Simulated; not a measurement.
`[CH3][AlH][O]BN` + HI → `[CH3][AlH][I]` + `NBO`  (ligand exchange at the Al–O bond)

Computed with an electronic-structure code on PBE0-D4/def2-TZVP structures; ΔE is electronic, products minus reactants. CCSD(T)/CBS is the MP2 limit (def2-TZVPP, def2-QZVPP) plus CCSD(T) − MP2 in def2-TZVPP, frozen cores. This one scheme is used for every species. DFT in def2-TZVPP. B3LYP here is the variant with VWN-RPA as its local correlation; programs differ in this. Elements past krypton have def2 core potentials. For I outer-core shells are correlated without core-valence functions, which leaves a few kJ/mol of doubt a bond. One conformer a species, not always the lowest.

```
         level  ΔE (kJ/mol)  difference from CCSD(T)/CBS
        PBE-D4        -23.7                         -2.9
     r2SCAN-D4        -18.5                          2.3
       PBE0-D4        -26.8                         -6.0
       ωB97X-V        -17.2                          3.6
       ωB97M-V        -17.3                          3.5
           PBE        -24.1                         -3.3
        r2SCAN        -19.0                          1.8
          PBE0        -27.1                         -6.3
         B3LYP        -10.6                         10.2
CCSD/CBS(def2)        -19.6                          1.2
   CCSD(T)/CBS        -20.8                            0
```

Largest T1 diagnostic among the species: 0.012.

From PBE to PBE0 (25 % exact exchange), in def2-TZVPP and without D4, ΔE moves by −3.1 kJ/mol.

CCSD(T)/CBS has its own doubt, a few kJ/mol and more with outer-core shells, so smaller differences from it don't rank the levels.

Wall times of runs on species here (2 to 12 atoms): PBE-D4/def2-TZVPP single point (4 runs), 0.4 to 2.6 s each on 2 to 4 threads; B97M-V/def2-TZVPP single point (3 runs), 0.9 to 6.5 s each on 2 threads; PBE0-D4/def2-TZVP relaxation (4 runs), 2 s to 3.1 min each on 2 to 4 threads; PBE0-D4/def2-TZVP vibrational analysis (3 runs), 3.6 to 68 s each on 2 threads. The processor was Arm Neoverse V1 (where recorded). Some hosts were shared with other jobs. The program was a development build.
